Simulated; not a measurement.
Consider the silylene formation by 1,1-elimination: `C=C[SiH](O)[GeH2][OH]` → `C=[CH][GeH2][OH]` + `O[SiH]`.

Gas-phase electronic energies from the program, PBE0-D4/def2-TZVP geometries. CBS: MP2 limit from def2 TZ/QZ plus the TZ coupled-cluster correction, frozen cores. This one scheme is used for every species. DFT in def2-TZVPP. For Ge outer-core shells are correlated without core-valence functions, which leaves a few kJ/mol of doubt a bond. Scalar relativity is left out up to krypton. One conformer a species, not always the lowest.

`C=C[SiH](O)[GeH2][OH]`:

Z-matrix (Å, degrees):
```
Si
C 1 1.857
Ge 1 2.394 2 112.5
O 1 1.647 2 112.8 3 -114.5
H 1 1.487 2 108.9 3 125.4
C 2 1.330 1 124.5 3 -10.5
H 2 1.090 1 117.5 3 170.8
O 3 1.810 1 94.7 2 -108.4
H 3 1.545 1 117.3 2 138.2
H 3 1.546 1 119.6 2 5.5
H 4 0.966 1 113.4 2 106.2
H 6 1.087 2 122.0 1 1.6
H 6 1.087 2 122.2 1 -178.4
H 8 0.959 3 114.5 1 -174.3
```

`C=[CH][GeH2][OH]`:

Z-matrix (Å, degrees):
```
Ge
C 1 1.938
O 1 1.785 2 108.4
H 1 1.544 2 110.6 3 -120.4
H 1 1.535 2 112.8 3 115.1
C 2 1.328 1 121.7 3 -8.1
H 2 1.088 1 118.9 3 171.6
H 3 0.959 1 112.2 2 -74.6
H 6 1.087 2 122.0 1 179.7
H 6 1.086 2 121.5 1 -0.6
```

`O[SiH]`:

Cartesian coordinates in Å:
```
O 0.387 0.410 -0.535
Si -0.221 -0.720 0.514
H 1.116 0.093 -1.075
H -1.283 0.217 1.096
```

```json
{"level": "ωB97M-V", "ΔE (eV)": "2.10"}
{"level": "SCS-MP2/def2-QZVPP", "ΔE (eV)": "2.13"}
{"level": "HF/CBS(def2)", "ΔE (eV)": "1.91"}
{"level": "CCSD/CBS(def2)", "ΔE (eV)": "2.13"}
```

Task: What does CCSD(T)/CBS give? (Estimate.)

Result: Computed: +2.16 eV. The listed levels differ from it by -0.06, -0.03, -0.25, -0.03 eV.

Largest T1 diagnostic among the species: 0.016.

From PBE to PBE0 (25 % exact exchange), in def2-TZVPP and without D4, ΔE moves by +0.11 eV. The D4 term adds +0.19 eV with B3LYP and +0.11 eV with PBE0; it sums over pairs of atoms, weighted by their polarisabilities, and B3LYP, whose exchange is more repulsive, gets the larger term.

B3LYP here is the variant with VWN-RPA as its local correlation; programs differ in this.

CCSD(T)/CBS has its own doubt, a few kJ/mol and more with outer-core shells, so smaller differences from it don't rank the levels.

Wall-clock times of runs on species here (4 to 14 atoms): B97M-V/def2-TZVPP single point, 1.1 s on 4 threads; wB97M-V/def2-TZVPP single point (3 runs), 1.2 to 8.5 s each on 2 to 4 threads, plus one NVIDIA H100 GPU for one of the runs; CCSD(T)/def2-QZVPP single point, 8.5 s on 4 threads; PBE0-D4/def2-TZVP relaxation (3 runs), 2.1 to 55 s each on 2 to 4 threads, plus one NVIDIA H100 GPU for one of the runs. They ran on AMD EPYC 7R13 or Arm Neoverse V2. The hosts and some GPUs were shared with other jobs. The program was a development build.
